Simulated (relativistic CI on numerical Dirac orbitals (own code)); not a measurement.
One change at a time: Fr IX

Base calculation: Dirac-Coulomb-Breit CI, orbitals from a KLI potential per configuration, QED by a radiative potential, unscaled Slater integrals.

Configurations in the expansion (outside the closed core [Xe] 4f14): 5d¹⁰6s, 5d¹⁰6p, 5d¹⁰6d, 5d⁹6s², 5d¹⁰5f, 5d¹⁰6f, 5d⁹6s5f, 5d¹⁰6g, 5d¹⁰7s, 5d⁹6s6p, 5d¹⁰7p, 5d⁹6s5g. Double excitations out of closed p, d and f shells are left out; levels of such configurations are missing from the list, as are those of other unlisted configurations, and high levels can miss mixing partners.

The lowest level and the first level of each name with at least 55 % of one term (blank where a level has no safe partner in the second run):

| Level | Base (cm⁻¹) | Shift (cm⁻¹) |
| --- | --- | --- |
| 5d¹⁰6s ²S1/2 | 0 | 0 |
| 5d¹⁰6p ²P°1/2 | 125915 | +887 |
| 5d¹⁰6p ²P°3/2 | 187308 | +770 |
| 5d¹⁰5f ²F°5/2 | 303086 | +139 |
| 5d¹⁰5f ²F°7/2 | 305266 | +136 |
| 5d⁹6s² ²D5/2 | 324686 | +91 |
| 5d⁹6s² ²D3/2 | 363597 | +326 |
| 5d¹⁰6d ²D3/2 | 373237 | -338 |
| 5d¹⁰6d ²D5/2 | 380272 | -42 |
| 5d¹⁰7s ²S1/2 | 439246 | 0 |
| 5d⁹6s6p ⁴F°3/2 | 469633 | +2161 |
| 5d⁹6s6p ⁴D°1/2 | 485836 | +967 |
| 5d⁹6s6p ⁴F°9/2 | 489571 | +1725 |
| 5d¹⁰7p ²P°1/2 | 492662 | +204 |

At this charge configurations can still be misplaced by up to about 7 % of their energy. Levels and lines within the n = 5 or 6 shells can be off by up to 10 % or somewhat more, and those that change n by about 2 %, since core polarisation is missing. Levels that differ in their count of f electrons can be misplaced by several ten thousand cm⁻¹, since the correlation energy of f electrons is missing or only estimated; rates across such gaps can be off by orders of magnitude.

(1) One thing was changed in a second run, which moved the levels as shown. Which?
A. valence Slater integrals scaled by 0.9
B. Breit term removed
C. QED terms removed
D. configuration mixing switched off

Results:

(1) A. Valence Slater integrals scaled by 0.9. Scaling acts on the splittings between terms and on the mixing, and leaves the fine structure of pure LS terms nearly alone; in jj coupling it moves the levels of one term differently.

LS names give the leading component of a level, which can be under half, so a name can repeat, a term be missing and a line seem to break the LS rules.

Time and hardware: two timed runs behind this took 1.1 s of wall time each, on one thread of Intel Xeon 6975P-C (Granite Rapids). The hosts were shared with other jobs.
